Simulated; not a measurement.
One start relaxed at several levels (unnamed code in def2-TZVP; correlated levels with the program's default frozen cores; the program runs unrestricted): CLi2, multiplicity 3.

```xyz
3

Li    -1.6826    -0.4029     0.0083
C      0.0287     0.7869    -0.0035
Li     1.6539    -0.3840    -0.0048
```
Charge 0, spin multiplicity 3.

MP2 started from a stationary point reached with r2SCANh/def2-TZVP; CCSD(T) started from a stationary point reached with r2SCANh/def2-TZVP. Bonds are judged by distance (1.2 times the sum of covalent radii, 1.32 for bridging hydrogen, 1.5 where pieces are held stiffly; atoms across a flat four-ring of two O, N, S or halogen bridges, and doubly bridged s-block atoms, are not joined).

The multiplicity alone is fixed; the levels may sit in different spatial states.

```
level      first stationary point  lowering from it (kcal/mol)                        final structure  point group  C–Li bonds (Å)  Li–Li bonds (Å)  lowest mode (cm⁻¹)  rough cost (core-s, shared machine)
---------  ----------------------  ---------------------------  -------------------------------------  -----------  --------------  ---------------  ------------------  -----------------------------------
r2SCANh                   minimum                          0.0  formed Li–Li (bonds: 2 C–Li, 1 Li–Li)          C2v           2.014            2.727                 269                                   50
CAM-B3LYP                 minimum                          0.0                             same bonds          D∞h           1.924                -                 144                                   30
MP2                       minimum                          0.0  formed Li–Li (bonds: 2 C–Li, 1 Li–Li)          C2v           2.039            2.665                 297        10 (from a pre-relaxed start)
CCSD(T)                   minimum                          0.0  formed Li–Li (bonds: 2 C–Li, 1 Li–Li)          C2v             [?]              [?]                 [?]       100 (from a pre-relaxed start)
```

### Question
Estimate the withheld CCSD(T) entries.

### Answer

- CCSD(T), C–Li bonds (Å): 2.018
- CCSD(T), Li–Li bonds (Å): 2.718
- CCSD(T), lowest mode (cm⁻¹): 275

No other multiplicity that converged ends lower.
r2SCANh: <S²> is 2.67 against 2.00 for a pure state, so the energy is that of a mixture of spin states.
CAM-B3LYP: At the end point <S²> = 2.03.
MP2: <S²> of the reference determinant is 2.94 against 2.00 for a pure state, so the energy is that of a mixture of spin states.
MP2, CCSD(T): Frozen core orbitals: 1, fewer than the noble-gas cores hold.
CCSD(T): <S²> of the reference determinant is 2.93 against 2.00 for a pure state, so the energy is that of a mixture of spin states.
CCSD(T): The T1 diagnostic is 0.051, a warning sign for a single-reference method.
